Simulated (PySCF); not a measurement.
Compound: C4H7F3O2Si.
SMILES with atom numbers: `[F:1][C:2]([F:3])([F:4])[O:5][C:6]1([O:7][SiH3:8])[CH2:9][CH2:10]1`

NICS = −σ at a ghost point: NICS(0) at the centroid of the ring atoms, NICS(1) 1 Å to either side along the normal of their mean plane, zz for the tensor component along that normal. Level: GIAO PBE0/pcSseg-1 (PySCF, non-relativistic, gas phase) on the GFN2-xTB geometry, one conformer.

Ring bond lengths (Å), with Mayer bond orders in brackets: C6–C9 1.493 (0.97), C9–C10 1.510 (0.94), C10–C6 1.493 (0.96).

Q: Give the NICS values of each ring in ppm.

A: 
| ring | type | NICS(0) | NICS(1), two faces | NICS(1)zz, two faces | rms pucker (Å) | centre to ring atoms, mean (Å) |
| --- | --- | --- | --- | --- | --- | --- |
| C6–C9–C10 | 3-membered carbocycle; formal bonds all single | -36.6 | -7.1 / -7.1 | -16.4 / -15.8 | 0.00 | 0.87 |

Q: What do they say, and how far can they be read as aromaticity?

A: 
- C6–C9–C10: mean NICS(1)zz -16.1 ppm, shielded. C6, C9, C10 have four or more neighbours, and the NICS criterion for π rings isn't applied. NICS(0) lies 29 ppm below the mean NICS(1).

Q: What is the mean of the two in-plane components of NICS at the first NICS(1) probe listed for ring C6–C9–C10, 1 Å off the ring?

A: The isotropic value is a third of the trace: (3 × -7.1 − (-16.4))/2 = -2.4 ppm.

Q: Give the inner angles of the rings and the Hirshfeld charges of the ring atoms.

A: 
- C6–C9–C10: C6 60.7° (+0.139 e), C9 59.6° (-0.096 e), C10 59.6° (-0.098 e); sum 180.0° against 180° for a flat convex ring.

Q: What are the shieldings of the ring atoms and their hydrogens in the same run (means over atoms taken as equivalent)?

A: 
| atoms | environment | σ isotropic (ppm) |
| --- | --- | --- |
| C6 | sp3 carbon bearing two oxygens | 96.0 |
| C9 (×2) | three-membered-ring carbon | 170.6 |
| H on C9 (×2) | methylene hydrogen | 30.41 |
| H on C9 (×2) | methylene hydrogen | 30.56 |

Hardware: Arm Neoverse V1, one thread (shared host). Cost: 51 s wall, 0.94 GiB resident at most. This is the whole shielding run at PBE0/pcSseg-1, SCF included.

Conformer computed: `[F:1][C:2]([F:3])([F:4])[O:5][C:6]1([O:7][SiH3:8])[CH2:9][CH2:10]1`: F1–C2–O5–C6 -72°, C2–O5–C6–O7 65°, O5–C6–O7–Si8 64°.
